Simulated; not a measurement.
Os3+, 73 electrons, occupied as [Kr] 4d10 4f14 5s2 5p5.75 5d5.25 (fractional occupations, a model configuration). Calculated with a radial shooting solver on a logarithmic mesh with Libxc functionals: Dirac Kohn-Sham, exchange-only B88, spin-unpolarised, spherical densities, finite nucleus; open shells fill j = l - 1/2 first; Fermi nuclear charge, rms radius 5.4126 fm.

Unscreened Slater integrals over Kohn-Sham orbitals (cm^-1). Large and small components are both included.

| integral | value |
|---|---|
| F0(5d5/2,5d5/2) | 121070 |
| F2(5d5/2,5d5/2) | 63155 |
| F4(5d5/2,5d5/2) | 41821 |
| F0(5d5/2,5d3/2) | 122790 |
| F2(5d5/2,5d3/2) | 64002 |
| G2(5d5/2,5d3/2) | 63934 |
| G4(5d5/2,5d3/2) | 42349 |
| F0(5d5/2,5p3/2) | 137930 |
| F2(5d5/2,5p3/2) | 68250 |
| G1(5d5/2,5p3/2) | 82117 |
| G3(5d5/2,5p3/2) | 50760 |
| F0(5d5/2,4f7/2) | 156320 |
| F2(5d5/2,4f7/2) | 36187 |
| F4(5d5/2,4f7/2) | 16883 |
| G1(5d5/2,4f7/2) | 12679 |
| G3(5d5/2,4f7/2) | 11542 |
| G5(5d5/2,4f7/2) | 9125.6 |
| F0(5d3/2,5d3/2) | 124590 |
| F2(5d3/2,5d3/2) | 64981 |
| F0(5d3/2,5p3/2) | 140630 |
| F2(5d3/2,5p3/2) | 70512 |
| G1(5d3/2,5p3/2) | 86184 |
| G3(5d3/2,5p3/2) | 53269 |
| F0(5d3/2,4f7/2) | 160450 |
| F2(5d3/2,4f7/2) | 38298 |
| G3(5d3/2,4f7/2) | 12498 |
| G5(5d3/2,4f7/2) | 9848.9 |
| F0(5p3/2,5p3/2) | 166050 |
| F2(5p3/2,5p3/2) | 89551 |
| F0(5p3/2,4f7/2) | 204380 |
| F2(5p3/2,4f7/2) | 63424 |
| G2(5p3/2,4f7/2) | 25550 |
| G4(5p3/2,4f7/2) | 21185 |
| F0(4f7/2,4f7/2) | 360090 |
| F2(4f7/2,4f7/2) | 176160 |
| F4(4f7/2,4f7/2) | 111580 |
| F6(4f7/2,4f7/2) | 80582 |

The run behind this took 0.22 s of wall time on one thread (processor not recorded).
